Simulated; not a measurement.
The numbers below are computed, except where a source is named.
Lv I, 116 electrons, occupied as [Rn] 5f14 6d9.75 7s2 7p4 7d0.25 (fractional occupations, a model configuration).

Code: a radial shooting solver on a logarithmic mesh with Libxc functionals. Model: Dirac Kohn-Sham, PW91, spin-unpolarised, spherical densities, point nucleus; open shells are shared between the two j in proportion to 2j + 1.

Energy parts (hartree):
total: -52518.5688
kinetic: 81606.3039
electron-nucleus: -151716.4414
Hartree: 18357.5764
exchange-correlation: -766.0077

Orbitals (lengths in bohr, moments of r in powers of bohr):
\begin{tabular}{lrrrrr}
orbital & occ. & eigenvalue (hartree) & <r> & <r^2> & <1/r> \\ \hline
1s1/2 & 2 & -7849.636 & 0.009004 & 0.0001205 & 215.8 \\
2s1/2 & 2 & -1626.086 & 0.03702 & 0.001705 & 58.53 \\
2p1/2 & 2 & -1574.552 & 0.02852 & 0.001087 & 57.90 \\
2p3/2 & 4 & -1080.155 & 0.04282 & 0.002243 & 30.00 \\
3s1/2 & 2 & -439.1548 & 0.09917 & 0.01145 & 19.97 \\
3p1/2 & 2 & -416.8766 & 0.09169 & 0.01001 & 19.71 \\
3p3/2 & 4 & -296.3859 & 0.1172 & 0.01604 & 12.28 \\
3d3/2 & 4 & -266.6507 & 0.09966 & 0.01168 & 12.18 \\
3d5/2 & 6 & -247.3212 & 0.1064 & 0.01318 & 11.21 \\
4s1/2 & 2 & -128.0088 & 0.2132 & 0.05162 & 8.351 \\
4p1/2 & 2 & -117.5786 & 0.2092 & 0.05016 & 8.176 \\
4p3/2 & 4 & -82.82578 & 0.2553 & 0.07416 & 5.669 \\
4d3/2 & 4 & -68.24078 & 0.2463 & 0.06991 & 5.502 \\
4d5/2 & 6 & -62.93671 & 0.2580 & 0.07651 & 5.152 \\
4f5/2 & 6 & -43.85180 & 0.2369 & 0.06467 & 4.944 \\
4f7/2 & 8 & -42.27307 & 0.2424 & 0.06753 & 4.815 \\
5s1/2 & 2 & -34.72667 & 0.4197 & 0.1973 & 3.832 \\
5p1/2 & 2 & -30.10300 & 0.4263 & 0.2046 & 3.694 \\
5p3/2 & 4 & -19.88880 & 0.5148 & 0.2975 & 2.729 \\
5d3/2 & 4 & -13.63936 & 0.5398 & 0.3301 & 2.531 \\
5d5/2 & 6 & -12.25211 & 0.5648 & 0.3611 & 2.386 \\
6s1/2 & 2 & -7.13641 & 0.8383 & 0.7822 & 1.729 \\
6p1/2 & 2 & -5.41205 & 0.8885 & 0.8818 & 1.606 \\
5f5/2 & 6 & -4.79177 & 0.6349 & 0.4658 & 2.044 \\
5f7/2 & 8 & -4.47881 & 0.6497 & 0.4878 & 1.990 \\
6p3/2 & 4 & -3.07517 & 1.107 & 1.370 & 1.198 \\
6d3/2 & 3.9 & -1.14683 & 1.356 & 2.090 & 0.9623 \\
6d5/2 & 5.85 & -0.94052 & 1.448 & 2.388 & 0.8951 \\
7s1/2 & 2 & -0.85955 & 1.937 & 4.205 & 0.6795 \\
7p1/2 & 1.33333 & -0.44960 & 2.299 & 5.994 & 0.5649 \\
7p3/2 & 2.66667 & -0.19566 & 3.232 & 11.99 & 0.3890 \\
7d3/2 & 0.1 & -0.01024 & 15.90 & 303.1 & 0.08162 \\
7d5/2 & 0.15 & -0.00988 & 16.65 & 327.8 & 0.07593 \\
\end{tabular}

The highest occupied level is 7d5/2 at -0.269 eV. Summed over all electrons, <r^2> = 173.4 bohr^2, which gives a Langevin (diamagnetic) susceptibility term of -137 x 10^-6 cm^3/mol. The density falls to 0.001 e/bohr^3 at r = 4.84 bohr.

Cost: the calculation behind this needed 0.28 s on one thread (processor not recorded).
